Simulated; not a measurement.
Values are calculated unless marked as measured or tabulated.
Species: Nd IV. Configuration: [Xe] 4f2.5 5d0.5 (fractional occupations, a model configuration). Level of theory: Dirac Kohn-Sham, SOGGA, spin-unpolarised, spherical densities, point nucleus; open shells fill j = l - 1/2 first (a radial shooting solver on a logarithmic mesh with Libxc functionals).

Normalised radial functions P(r) = r R(r) (large component), r in bohr:

r,4d5/2,5p3/2,5d3/2
0.001989,0.0000,0.0020,0.0000
0.002297,0.0000,0.0026,0.0000
0.002653,0.0001,0.0034,0.0000
0.003064,0.0001,0.0044,0.0001
0.003538,0.0002,0.0058,0.0001
0.004086,0.0003,0.0075,0.0001
0.004719,0.0004,0.0098,0.0002
0.00545,0.0006,0.0127,0.0003
0.006294,0.0009,0.0164,0.0004
0.007269,0.0013,0.0210,0.0006
0.008395,0.0020,0.0269,0.0008
0.009695,0.0030,0.0343,0.0012
0.0112,0.0045,0.0433,0.0017
0.01293,0.0066,0.0544,0.0025
0.01493,0.0097,0.0677,0.0036
0.01725,0.0143,0.0834,0.0052
0.01992,0.0208,0.1015,0.0075
0.023,0.0301,0.1219,0.0107
0.02657,0.0431,0.1439,0.0151
0.03068,0.0611,0.1666,0.0211
0.03543,0.0856,0.1882,0.0293
0.04092,0.1185,0.2063,0.0401
0.04726,0.1615,0.2178,0.0541
0.05458,0.2163,0.2187,0.0718
0.06303,0.2839,0.2049,0.0934
0.07279,0.3641,0.1725,0.1188
0.08474,0.4598,0.1154,0.1486
0.09787,0.5551,0.0399,0.1776
0.113,0.6454,-0.0519,0.2042
0.1305,0.7171,-0.1502,0.2239
0.1507,0.7528,-0.2399,0.2308
0.1741,0.7333,-0.3019,0.2189
0.2011,0.6411,-0.3167,0.1829
0.2322,0.4650,-0.2696,0.1200
0.2682,0.2058,-0.1569,0.0315
0.3097,-0.1202,0.0091,-0.0750
0.3577,-0.4794,0.1982,-0.1857
0.4131,-0.8253,0.3666,-0.2821
0.477,-1.1069,0.4669,-0.3433
0.5509,-1.2807,0.4612,-0.3513
0.6363,-1.3238,0.3352,-0.2959
0.7348,-1.2408,0.1050,-0.1783
0.8486,-1.0613,-0.1867,-0.0112
0.9801,-0.8300,-0.4825,0.1840
1.132,-0.5928,-0.7259,0.3813
1.307,-0.3851,-0.8754,0.5549
1.51,-0.2258,-0.9124,0.6822
1.743,-0.1182,-0.8444,0.7480
2.013,-0.0545,-0.7006,0.7471
2.325,-0.0218,-0.5216,0.6851
2.685,-0.0074,-0.3474,0.5786
3.101,-0.0021,-0.2060,0.4504
3.582,-0.0005,-0.1075,0.3203
4.137,-0.0001,-0.0484,0.2047
4.777,0.0000,-0.0184,0.1157
5.517,0.0000,-0.0057,0.0570
6.372,0.0000,-0.0014,0.0240
7.358,0.0000,-0.0003,0.0084

4d5/2: eigenvalue -148.95 eV, 1 radial node at r = 0.294 bohr, <r> = 0.705 bohr, 90 % of the charge inside 1.06 bohr. 5p3/2: eigenvalue -48.388 eV, 3 radial nodes at r = 0.104, 0.307, 0.776 bohr, <r> = 1.65 bohr, 90 % of the charge inside 2.38 bohr. 5d3/2: eigenvalue -25.098 eV, 2 radial nodes at r = 0.280, 0.856 bohr, <r> = 2.20 bohr, 90 % of the charge inside 3.28 bohr.

The calculation behind this took 0.22 s on one thread (processor not recorded).
